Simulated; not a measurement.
Relaxation of CH$_{5}$BClNSn (10 atoms, charge 0, multiplicity 1), to a largest force component of 0.015 eV/Å in at most 40 steps.

The calculation used an electronic-structure code, RKS PBE/def2-mTZVP.

```xyz
10
Properties=species:S:1:pos:R:3
N -1.694 0.501 1.047
B -0.468 -0.023 0.441
C 0.433 -1.229 0.100
Sn 1.646 0.275 -0.716
Cl 0.989 0.884 -2.922
H -1.744 1.585 0.821
H -2.508 0.125 0.506
H 0.950 -1.672 1.013
H 0.021 -1.913 -0.579
H 2.457 1.417 0.291
```

Task: Where does it end, and by what steps?

Result: The run ended unconverged. After 39 steps the energy has fallen by 3.813 eV; H10 moved furthest, 3.00 Å. Parted: Sn4–H10 (1.72 → 3.37 Å). Joined: B2–H10 (3.26 → 1.21 Å).

| step | energy less start (eV) | largest force component (eV/Å) | accepted |
| --- | --- | --- | --- |
| 0 | 0.0000 | 2.832 | yes |
| 2 | -1.2543 | 2.190 | yes |
| 4 | -2.0967 | 1.302 | yes |
| 6 | -2.4081 | 0.341 | yes |
| 8 | -2.5719 | 0.511 | yes |
| 10 | -2.8846 | 1.321 | yes |
| 12 | -2.9000 | 4.147 | no |
| 14 | -3.4442 | 0.538 | yes |
| 16 | -3.5692 | 0.648 | yes |
| 18 | -3.6575 | 0.264 | yes |
| 20 | -3.7014 | 0.352 | yes |
| 22 | -3.7255 | 0.466 | yes |
| 24 | -3.7348 | 0.249 | no |
| 26 | -3.7588 | 0.103 | yes |
| 28 | -3.7640 | 0.220 | yes |
| 30 | -3.7696 | 0.097 | yes |
| 32 | -3.7749 | 0.144 | yes |
| 34 | -3.7929 | 0.212 | yes |
| 36 | -3.8068 | 0.224 | yes |
| 38 | -3.8110 | 0.117 | yes |
| 39 | -3.8130 | 0.071 | yes |

```xyz
10
Properties=species:S:1:pos:R:3
N -0.879 0.945 0.236
B -0.070 0.019 1.018
C 0.634 -1.103 0.276
Sn 1.392 0.656 -1.072
Cl -0.100 -0.041 -2.918
H -1.276 1.789 0.647
H -1.396 0.644 -0.596
H 1.382 -1.695 0.812
H 0.123 -1.687 -0.500
H 0.274 0.423 2.100
```

Time of the run: 70 s on 2 threads of Intel(R) Xeon(R) 6975P-C (Granite Rapids) (shared host), peak memory 0.2 GiB.
